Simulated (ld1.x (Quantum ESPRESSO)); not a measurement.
# oxygen: PAW pseudisation with PBE, scalar-relativistic reference atom.

ld1.x (Quantum ESPRESSO) 7.5 input, shortened:

```
&input
   title='O', zed=8., rel=1, dft='PBE', iswitch=3,
   config='[He] 2s2 2p3'
 /
 &inputp
   pseudotype=3, lpaw=.true., tm=.true., lloc=-1, rcloc=1.20,
   nlcc=.true., new_core_ps=.true., rcore=0.68,
   which_augfun='PSQ', rmatch_augfun_nc=.true.
 /
4
2S  1  0   2.00   0.00  0.45  0.65  0.0
2S  1  0   0.00  -1.70  0.45  0.65  0.0
2P  2  1   3.00   0.00  1.10  1.30  0.0
2P  2  1   0.00  -1.40  1.10  1.30  0.0
 &test
   configts(1)='2s2 2p3'
 /
```

All-electron outer shells of the reference configuration (PBE, scalar-relativistic, ld1.x):

| shell | level (eV) | outermost node (bohr) | outermost maximum (bohr) |
| --- | --- | --- | --- |
| 2s | -39.66 | 0.28 | 0.86 |
| 2p | -24.45 | – | 0.79 |

What the tests gave:

* Cutoffs needed: 90 Ry and 120 Ry (the cutoffs (Ry, on a coarse ladder) from which the occupation-weighted sum of valence levels, in a spherical-Bessel basis at the reference potential, stays within 10 and 1 mRy of its value at 400 Ry)
* Ghost test: no extra level below or beside the all-electron valence levels (s, p, d, f tested) (spherical-Bessel basis up to 400 Ry, 20 bohr box)
* Configuration tests: test run stopped at test 1 of 7 (negative rho)
* Lowest eigenvalue of the overlap operator: 0.72 (s channel)
* Density cutoff estimated by the generator: 821 Ry

Generation and tests took about 0.64 s on one core of a shared server CPU.
